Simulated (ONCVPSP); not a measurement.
# PBE ONCV dataset for Sb (Z = 51), fully relativistic all-electron reference.

```json
{"Element": "antimony", "Generator": "ONCVPSP 4.0.1", "Type": "optimised norm-conserving Vanderbilt (ONCV)", "Functional": "PBE", "Relativity": "fully relativistic", "Frozen core": "[Kr]", "Valence charge": "15", "Reference configuration": "4d10 5s2 5p2 (charge +1)", "Partial waves": "5s: rc 1.40 bohr, ncon 4, nbas 8, qcut 5.6 1/bohr, 2 projectors, debl 3 Ha; 5p: rc 2.30 bohr, ncon 4, nbas 9, qcut 3 1/bohr, 2 projectors, debl 2.8 Ha; 4d: rc 1.35 bohr, ncon 4, nbas 8, qcut 9.5 1/bohr, 2 projectors, debl 3.5 Ha; f scattering state at 0.2 Ha: rc 1.95 bohr, ncon 4, nbas 7, qcut 5.3 1/bohr, 2 projectors, debl 2.8 Ha", "Local potential": "polynomial inside 1.25 bohr (lpopt 2, dvloc0 1 Ha)", "Core correction": "polynomial model core, fcfact 0.5"}
```

Open shells are filled in proportion to 2j + 1.

All-electron outer shells of the reference configuration (PBE, scalar-relativistic, ld1.x):

| shell | level (eV) | outermost node (bohr) | outermost maximum (bohr) |
| --- | --- | --- | --- |
| 4s | -157.36 | 0.39 | 0.73 |
| 4p | -110.31 | 0.39 | 0.76 |
| 4d | -42.01 | 0.38 | 0.84 |
| 5s | -20.64 | 0.95 | 1.88 |
| 5p | -11.99 | 1.04 | 2.24 |

Question: Does this generation succeed?

Answer: No. ONCVPSP 4.0.1 stopped with "optimize: ERROR ps0norm > uunorm, code will stop": the continuity conditions at rc already need more norm inside rc than the all-electron wave has, so norm conservation cannot be met. It happened in the s channel.

The ONCVPSP run behind this lasted 0.4 s of wall time on one thread (processor not recorded).
